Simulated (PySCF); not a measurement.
## Structure from NMR data

The spectra below were simulated for a compound C5H9FOSi.

$^{1}$H NMR (500 MHz, computed): δ 7.09 (m, 1H), 6.78 (m, 1H), 6.04 (m, 1H), 6.03 (m, 1H), 5.41 (d, 2H), 3.85 (s, 3H).

$^{13}$C{$^{1}$H} NMR (computed): δ 166.1 (CH), 146.8 (CH), 132.0 (CH), 120.7 (CH), 53.6 (CH3).

PySCF calculation with coordinates at the GFN2-xTB level and GIAO PBE0/pcSseg-1 shieldings; a single conformation, averaged over atoms made equivalent by symmetry, fast rotation or ring inversion, non-relativistic Hamiltonian, in vacuum.

Shifts are taken against calculated references (same method and geometry level): $^{1}$H, $^{13}$C vs TMS.

Task: Which of these isomers gave the spectra?
A. CO[SiH2]/C=C\C=C\F
B. C=CC[SiH2]O/C=C/F
C. CC[SiH2]C(=O)/C=C\F

Result: A. 

1. The formula gives 2 degrees of unsaturation (no ring in the answer).
2. 5 carbon signals for 5 carbons: no two carbons are equivalent.
3. Carbon types of the structure: 4 × CH, 1 × CH3, leaving 2 H on heteroatoms.
4. δC 166.1, 146.8, 132.0, 120.7: alkene CH.
5. δC 53.6: methyl carbon bonded to O; pulled downfield by the heteroatom.
6. δH 7.09, 6.78, 6.04, 6.03: hydrogen on an alkene CH; attached to an sp2 carbon and in the plane of the double bond.
7. δH 5.41: hydrogen on a silicon bonded to C, O.
8. δH 3.85: hydrogen on a methyl carbon bonded to O; its carbon carries O, which withdraws density.

The others: C=CC[SiH2]O/C=C/F would give 7 signals for carbon-bound and other non-exchanging H, not 6; CC[SiH2]C(=O)/C=C\F would give 5 signals for carbon-bound and other non-exchanging H, not 6.

Splittings by $^{19}$F in the carbon and heteronuclear signals aren't shown, as no couplings were computed. Shifts are as computed. Against solution values, carbons near 30 ppm lie about +3 ppm off and those near 130 ppm about +5 ppm. Of 1211 compounds with measured shifts, 218 miss one by over three times the rms of a fit or turn the order of signals round; such compounds aren't used in these exercises. Multiplicities follow the n + 1 count of equivalent neighbours, as no J values were calculated; m marks all less simple cases, F and P coupling included.

Cost: 3 timed runs behind this (PBE0/pcSseg-1 NMR shielding; inputs of 17 atoms) took 31 s to 1.9 min of wall time each, on one thread of various Arm Neoverse and Intel Xeon processors. The hosts were shared with other jobs, which can slow a run.
